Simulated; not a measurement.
Values are calculated unless marked as measured or tabulated.
Species: Cf26+. Configuration: [Xe] 4f14 5d4 (the NIST ground configuration).

Level of theory: Dirac Kohn-Sham, BLYP, spin-unpolarised, spherical densities, finite nucleus; open shells fill j = l - 1/2 first; Fermi nuclear charge, rms radius 5.84 fm (estimated from 0.836 A^(1/3) + 0.57 fm) (a radial shooting solver on a logarithmic mesh with Libxc functionals).

Energy parts (eV):
total: -892963.61
kinetic: 1135379.35
electron-nucleus: -2293424.12
Hartree: 279046.73
exchange-correlation: -13965.57

Orbitals (lengths in bohr, moments of r in powers of bohr; r(90%) holds 90 % of the orbital's charge):
| orbital | occ. | eigenvalue (eV) | <r^2> | r(90%) | <r> | <r^4> |
|---|---|---|---|---|---|---|
| 1s1/2 | 2 | -135802.4 | 0.0002182 | 0.0231 | 0.01240 | 1.392e-07 |
| 2s1/2 | 2 | -26545.91 | 0.003177 | 0.0814 | 0.05116 | 0.00001824 |
| 2p1/2 | 2 | -25714.07 | 0.002151 | 0.0700 | 0.04100 | 0.00001018 |
| 2p3/2 | 4 | -20446.71 | 0.003308 | 0.0847 | 0.05208 | 0.00002155 |
| 3s1/2 | 2 | -7334.808 | 0.02058 | 0.198 | 0.1335 | 0.0006456 |
| 3p1/2 | 2 | -6947.327 | 0.01833 | 0.190 | 0.1249 | 0.0005390 |
| 3p3/2 | 4 | -5711.758 | 0.02435 | 0.217 | 0.1447 | 0.0009282 |
| 3d3/2 | 4 | -5098.880 | 0.01811 | 0.193 | 0.1242 | 0.0005767 |
| 3d5/2 | 6 | -4857.623 | 0.01969 | 0.201 | 0.1300 | 0.0006708 |
| 4s1/2 | 2 | -2416.662 | 0.09354 | 0.412 | 0.2876 | 0.01250 |
| 4p1/2 | 2 | -2236.866 | 0.09231 | 0.412 | 0.2845 | 0.01245 |
| 4p3/2 | 4 | -1900.998 | 0.1177 | 0.464 | 0.3220 | 0.02004 |
| 4d3/2 | 4 | -1615.704 | 0.1145 | 0.466 | 0.3155 | 0.01998 |
| 4d5/2 | 6 | -1554.954 | 0.1222 | 0.481 | 0.3262 | 0.02263 |
| 4f5/2 | 6 | -1180.055 | 0.1099 | 0.472 | 0.3079 | 0.02063 |
| 4f7/2 | 8 | -1163.145 | 0.1133 | 0.479 | 0.3129 | 0.02185 |
| 5s1/2 | 2 | -1021.504 | 0.3581 | 0.793 | 0.5667 | 0.1752 |
| 5p1/2 | 2 | -944.9573 | 0.3750 | 0.815 | 0.5789 | 0.1940 |
| 5p3/2 | 4 | -846.8306 | 0.4580 | 0.898 | 0.6403 | 0.2872 |
| 5d3/2 | 4 | -728.9207 | 0.5062 | 0.952 | 0.6709 | 0.3580 |
| 5d5/2 | 0 | -711.8563 | 0.5313 | 0.974 | 0.6876 | 0.3935 |

The highest occupied level is 5d3/2 at -728.92 eV. The electron density at the nucleus is 1.028e+07 e/bohr^3.

Time and hardware: the calculation behind this took 0.15 s (wall time) on one thread (processor not recorded).
